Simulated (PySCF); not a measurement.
The dipole of `CCCNNC(C)(C)C` from its density and from atomic charges.

Coordinates (GFN2-xTB, Å) and charges (e) from the PBE0/pcSseg-1 density (PySCF):

```
atom       x       y       z  Mulliken      IAO  Hirshfeld  ESP-fitted
  C1   3.210  -0.451  -0.777   -0.2970  -0.4189    -0.1186     -0.3007
  C2   2.964   0.624   0.278   -0.2761  -0.2577    -0.0694     +0.1729
  C3   1.570   0.541   0.896   -0.0050  -0.1362    -0.0360     -0.1388
  N4   0.566   1.027  -0.040   -0.3773  -0.3344    -0.1270     -0.4587
  N5  -0.742   0.991   0.510   -0.2692  -0.3398    -0.1150     -0.5934
  C6  -1.666  -0.051   0.059   -0.4205  +0.1442    +0.0628     +0.7161
  C7  -2.923   0.103   0.921   -0.1518  -0.4180    -0.1219     -0.6369
  C8  -1.060  -1.436   0.297   -0.1634  -0.4178    -0.1236     -0.6015
  C9  -2.046   0.100  -1.426   -0.1431  -0.4348    -0.1280     -0.6092
 H10   4.243  -0.420  -1.116   +0.1190  +0.1432    +0.0414     +0.0744
 H11   2.572  -0.304  -1.645   +0.1047  +0.1282    +0.0356     +0.0710
 H12   3.016  -1.440  -0.367   +0.1099  +0.1344    +0.0371     +0.0784
 H13   3.700   0.511   1.076   +0.1169  +0.1353    +0.0400     -0.0089
 H14   3.093   1.612  -0.167   +0.1177  +0.1391    +0.0347     -0.0097
 H15   1.511   1.195   1.770   +0.1131  +0.1436    +0.0342     +0.1225
 H16   1.385  -0.489   1.235   +0.0903  +0.0982    +0.0216     +0.0692
 H17   0.621   0.514  -0.918   +0.1798  +0.2156    +0.0889     +0.3081
 H18  -1.166   1.901   0.340   +0.1821  +0.2442    +0.0992     +0.3503
 H19  -3.644  -0.675   0.684   +0.1065  +0.1365    +0.0408     +0.1715
 H20  -2.658   0.032   1.972   +0.1166  +0.1478    +0.0387     +0.1532
 H21  -3.388   1.071   0.749   +0.0999  +0.1329    +0.0382     +0.1469
 H22  -1.786  -2.204   0.042   +0.1115  +0.1386    +0.0412     +0.1453
 H23  -0.175  -1.592  -0.317   +0.1059  +0.1299    +0.0341     +0.1629
 H24  -0.788  -1.547   1.343   +0.1231  +0.1440    +0.0392     +0.1714
 H25  -2.776  -0.655  -1.708   +0.1043  +0.1384    +0.0401     +0.1499
 H26  -1.176  -0.015  -2.071   +0.0999  +0.1288    +0.0353     +0.1523
 H27  -2.477   1.083  -1.607   +0.1023  +0.1348    +0.0369     +0.1416
```

Problem. What dipole does each set of charges give (1 e·Å = 4.803 D), and what does the density give?

Solution. The full density gives (-0.49, -0.87, -0.77) D, 1.26 D in size; dipole vectors point from the negative to the positive end.

```
    scheme     μx     μy     μz  size (D)  share of the full size (%)  angle to the full dipole (°)
  Mulliken  -0.47  -2.19  -0.23      2.25                         179                            35
       IAO  -0.31  -0.71  -0.11      0.78                          62                            30
 Hirshfeld  -0.31  -0.11  -0.20      0.39                          31                            34
ESP-fitted  -0.49  -0.89  -0.79      1.28                         102                             0
```

Problem. Which set comes closest?

Solution. Length of the difference vector: ESP-fitted 0.03 D, IAO 0.70 D, Hirshfeld 0.96 D, Mulliken 1.42 D. Closest: ESP-fitted. 

Problem. What is left for the Hirshfeld atoms' own dipoles?

Solution. The shares of the density sum to the whole, so what Σ q r misses lies in dipoles about the nuclei. The atomic dipoles sum to (-0.49, -0.87, -0.77) − (-0.31, -0.11, -0.20) = (-0.18, -0.76, -0.57) D, 0.96 D in size.

Problem. With the origin at the mean of the coordinates, (-0.001, 0.001, 0.000) Å, which are the largest single terms, by size, of the IAO dipole along the direction of the full one?

Solution. C9 -3.33, C8 -2.45, C2 +2.16, H15 -1.72, H25 +1.71 D; all 27 atoms together +0.67 D. The single terms depend on the origin, their sum doesn't.

Problem. Give the size of the full dipole in other units.

Solution. 1.26 D = 0.495 au = 0.262 e·Å = 4.20 × 10⁻³⁰ C·m.

Isolated species at its GFN2-xTB geometry (one conformer only).

Conformer computed: `[CH3:1][CH2:2][CH2:3][NH:4][NH:5][C:6]([CH3:7])([CH3:8])[CH3:9]`: C1–C2–C3–N4 -74°, C2–C3–N4–N5 -179°, C3–N4–N5–C6 -105°, N4–N5–C6–C7 175°.

The PBE0/pcSseg-1 NMR shielding run behind this (27 atoms in its input) took 3.1 min of wall time on one thread (processor not recorded).
